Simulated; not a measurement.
All-electron atom: the hassium ion Hs3+ in [Hg] 5f14 6p5 6d4 7s2 (not the ground configuration).

Calculated with a radial shooting solver on a logarithmic mesh with Libxc functionals: Dirac Kohn-Sham, exchange-only LDA, spin-unpolarised, spherical densities, finite nucleus; open shells are shared between the two j in proportion to 2j + 1; Fermi nuclear charge, rms radius 5.97 fm (estimated from 0.836 A^(1/3) + 0.57 fm).

Energy parts (eV):
| part | energy |
|---|---|
| total | -1165327.83 |
| kinetic | 1599492.00 |
| electron-nucleus | -3165258.47 |
| Hartree | 417278.17 |
| exchange | -16839.53 |

Orbitals (lengths in bohr, moments of r in powers of bohr; r(max) is where P^2 peaks):
| orbital | occ. | eigenvalue (eV) | r(max) | <r^4> |
|---|---|---|---|---|
| 1s1/2 | 2 | -173385.3 | 0.005816 | 7.890e-08 |
| 2s1/2 | 2 | -34634.50 | 0.03717 | 9.712e-06 |
| 2p1/2 | 2 | -33695.63 | 0.02482 | 5.163e-06 |
| 2p3/2 | 4 | -24873.28 | 0.03612 | 0.00001386 |
| 3s1/2 | 2 | -9202.098 | 0.1064 | 0.0003478 |
| 3p1/2 | 2 | -8746.410 | 0.09712 | 0.0002828 |
| 3p3/2 | 4 | -6631.683 | 0.1191 | 0.0005765 |
| 3d3/2 | 4 | -5912.659 | 0.09030 | 0.0003496 |
| 3d5/2 | 6 | -5534.481 | 0.09580 | 0.0004210 |
| 4s1/2 | 2 | -2591.357 | 0.2357 | 0.006599 |
| 4p1/2 | 2 | -2371.247 | 0.2300 | 0.006406 |
| 4p3/2 | 4 | -1777.663 | 0.2708 | 0.01189 |
| 4d3/2 | 4 | -1432.297 | 0.2568 | 0.01143 |
| 4d5/2 | 6 | -1332.742 | 0.2675 | 0.01332 |
| 4f5/2 | 6 | -877.9920 | 0.2197 | 0.01130 |
| 4f7/2 | 8 | -849.1619 | 0.2243 | 0.01214 |
| 5s1/2 | 2 | -668.9724 | 0.4719 | 0.09892 |
| 5p1/2 | 2 | -572.7015 | 0.4775 | 0.1096 |
| 5p3/2 | 4 | -407.2469 | 0.5557 | 0.2051 |
| 5d3/2 | 4 | -266.5589 | 0.5784 | 0.2848 |
| 5d5/2 | 6 | -242.6852 | 0.6014 | 0.3371 |
| 6s1/2 | 2 | -138.9912 | 0.9542 | 1.907 |
| 6p1/2 | 1.66667 | -106.2405 | 1.009 | 2.641 |
| 5f5/2 | 6 | -80.2483 | 0.6644 | 0.9201 |
| 5f7/2 | 8 | -75.7051 | 0.6781 | 1.023 |
| 6p3/2 | 3.33333 | -74.4367 | 1.205 | 5.664 |
| 6d3/2 | 1.6 | -37.1195 | 1.466 | 17.23 |
| 6d5/2 | 2.4 | -34.4024 | 1.544 | 21.28 |
| 7s1/2 | 2 | -33.9585 | 2.143 | 52.27 |

The highest occupied level is 7s1/2 at -33.958 eV. The electron density at the nucleus is 2.448e+07 e/bohr^3. Summed over all electrons, <r^2> = 58.28 bohr^2, which gives a Langevin (diamagnetic) susceptibility term of -46.2 x 10^-6 cm^3/mol.

Timing: the calculation behind this took 0.34 s of wall time on one thread (processor not recorded).
